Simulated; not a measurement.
Results of a calculation; reference values are marked as such.
Numerical settings for the protactinium ion Pa+, [Rn] 5f2 7s2. Level of theory: Dirac Kohn-Sham, PBE, spin-unpolarised, spherical densities, finite nucleus; open shells are shared between the two j in proportion to 2j + 1; Fermi nuclear charge, rms radius 5.6995 fm (a radial shooting solver on a logarithmic mesh with Libxc functionals). The defaults (mesh step 0.008 in ln r, mesh end at 40 bohr or more with all orbitals vanishing there, Anderson mixing 0.5 over 9 steps, residual threshold near 1e-9 with the energy settled to 1e-9 hartree or 1e-11 of itself, here a cap of 85 iterations) give E = -27286.194 hartree and 5f7/2 at -9.077 eV in 15 iterations. Times are rough (one thread of a shared host). Changes against that run (0 stands for a change within the tolerance of the run):

| setting | iterations | converged | E (mhartree) | e(5f7/2) (meV) | CPU (s) |
|---|---|---|---|---|---|
| mesh step in ln r 0.05 | 15 | yes | +0.485 | -0.0621 | 0.07 |
| mesh step in ln r 0.03 | 15 | yes | +0.0195 | -0.0031 | 0.09 |
| mesh step in ln r 0.02 | 15 | yes | +0.00217 | 0 | 0.13 |
| mesh end (bohr) 8 | 15 | yes | +6.77 | +230 | 0.25 |
| mesh end (bohr) 400 | 15 | yes | 0 | 0 | 0.27 |
| residual threshold 0.001 | 9 | yes | 0 | +2.83 | 0.2 |
| residual threshold 1e-13 | 27 | yes | 0 | 0 | 0.36 |
| mixing 0.2 | 18 | yes | 0 | 0 | 0.32 |
| linear mixing, mixing 0.5 | 30 | yes | 0 | 0 | 0.41 |
| linear mixing, mixing 0.2 | 85 | no | 0 | 0 | 0.97 |
| mixing history 20 | 20 | yes | 0 | 0 | 0.32 |
| iteration cap 3 | 3 | no | +27.3 | +193 | 0.08 |

Settings that end as converged yet miss the energy by more than 1 mhartree: mesh end (bohr) 8 (+0.00677 hartree). A mesh that ends early acts as a hard wall.

Hardware used for the timed runs behind this: one thread of Arm Neoverse N1. The machines were shared with other jobs.
